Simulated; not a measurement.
Reactions of GeH$_{3}$N, SMILES `[NH2][GeH]`.

Gas-phase electronic energies from the program, PBE0-D4/def2-TZVP geometries. CCSD(T)/CBS is the MP2 limit (def2-TZVPP, def2-QZVPP) plus CCSD(T) − MP2 in def2-TZVPP, frozen cores. This one scheme is used for every species. For Br, Ge outer-core shells are correlated without core-valence functions, which leaves a few kJ/mol of doubt a bond. Scalar relativity is left out up to krypton. Each species was taken in one conformer, which may not be the lowest.

Q: Order these by ΔE at CCSD(T)/CBS, lowest first. (Best estimate.)
A. `[NH2][GeH]` + `NB(Br)O[SiH3]` → `[NH2][Ge][O][SiH3]` + `NBBr`
B. `[NH2][GeH]` + `CC(Cl)CF` → `[NH2][Ge][F]` + `CC(C)Cl`
C. `[NH2][GeH]` + `BB(C)CCl` → `[NH2][Ge][Cl]` + `BB(C)C`
D. `[NH2][GeH]` + HCl → `[Cl][GeH]` + NH₃
E. `[NH2][GeH]` + `C[SiH](Cl)Br` → `[GeH][Br]` + `C[SiH](N)Cl`
F. `[NH2][GeH]` + H₂O → `[OH][GeH]` + NH₃
G. `[NH2][GeH]` + `CC1(O)C=N1` → `[NH2][Ge][OH]` + `CC1C=N1`
H. `[NH2][GeH]` + `OC1=COC1` → `[OH][GeH]` + `NC1=COC1`

A: B (-210.0 kJ/mol), C (-198.1 kJ/mol), G (-134.1 kJ/mol), D (-39.7 kJ/mol), H (-27.2 kJ/mol), E (-14.3 kJ/mol), F (-0.9 kJ/mol), A (+10.7 kJ/mol).

Largest T1 diagnostic: 0.016, for `[OH][GeH]`.

Wall times of runs on species here: PBE0-D4/def2-TZVP vibrational analysis (23 runs), 0.8 s to 3.9 min each. They ran on 2 to 4 threads of various AMD EPYC, Arm Neoverse and Intel Xeon processors (where recorded), plus one NVIDIA H100 GPU for one of the runs. Some shared hosts and GPUs; development build.
